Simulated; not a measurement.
The radium ion Ra3+, 85 electrons, occupied as [Hg] 6p5. Calculated with a radial shooting solver on a logarithmic mesh with Libxc functionals: scalar-relativistic Kohn-Sham, B86b exchange with PBE correlation, spin-polarised, spherical densities, finite nucleus; open shells are filled with parallel spins first (spin-orbit coupling, left out, can overturn this in heavy ions); Fermi nuclear charge, rms radius 5.7211 fm.

Local quantities along the radius. ELF = 1/(1 + alpha^2) is the electron localisation function; alpha = (tau - tau_W)/tau_unif compares the Pauli kinetic energy density with that of the uniform gas (summed over spins); -r V(r) is the screened charge that the Kohn-Sham potential of spin up presents (atomic units); 4 pi r^2 rho is in e/bohr. tau is taken from the large components.

r (bohr)	ELF	alpha	-r V(r)	4 pi r^2 rho
0.0009163	1.000	0.02099	87.51	15.55
0.001252	0.999	0.02374	87.30	23.67
0.00171	0.999	0.02801	87.01	35.22
0.002336	0.999	0.03489	86.62	50.83
0.003192	0.998	0.04662	86.10	70.37
0.004395	0.995	0.06897	85.39	92.72
0.006005	0.987	0.1136	84.46	112.5
0.008203	0.956	0.2145	83.24	124.2
0.01121	0.825	0.4606	81.66	123.3
0.01531	0.508	0.9850	79.64	113.8
0.02108	0.335	1.410	76.98	112.6
0.02881	0.505	0.9895	73.80	135.6
0.03935	0.727	0.6135	69.89	166.2
0.05376	0.667	0.7066	65.15	163.2
0.07345	0.373	1.296	59.55	136.4
0.1003	0.498	1.004	53.25	147.9
0.1382	0.708	0.6422	46.12	158.5
0.1888	0.389	1.254	38.67	109.1
0.2579	0.453	1.098	31.19	102.9
0.3523	0.718	0.6271	24.08	108.5
0.4813	0.435	1.140	17.97	58.62
0.6576	0.430	1.152	13.17	35.38
0.9056	0.650	0.7339	9.382	26.01
1.237	0.385	1.265	6.698	12.62
1.69	0.540	0.9224	5.133	6.922
2.309	0.728	0.6119	4.226	3.161
3.154	0.405	1.212	3.659	0.6380
4.309	0.028	5.934	3.394	0.04234
5.935	0.000	85.79	3.149	0.0005537

On this mesh the ELF has minima near r = 0.021, 0.086, 0.22, 0.56, 1.4 bohr, which separate the shells, and maxima near 0.046 (0.74), 0.14 (0.71), 0.35 (0.72), 0.91 (0.65), 2.3 (0.73).

Cost: the calculation behind this took 0.48 s of wall time on one thread (processor not recorded).
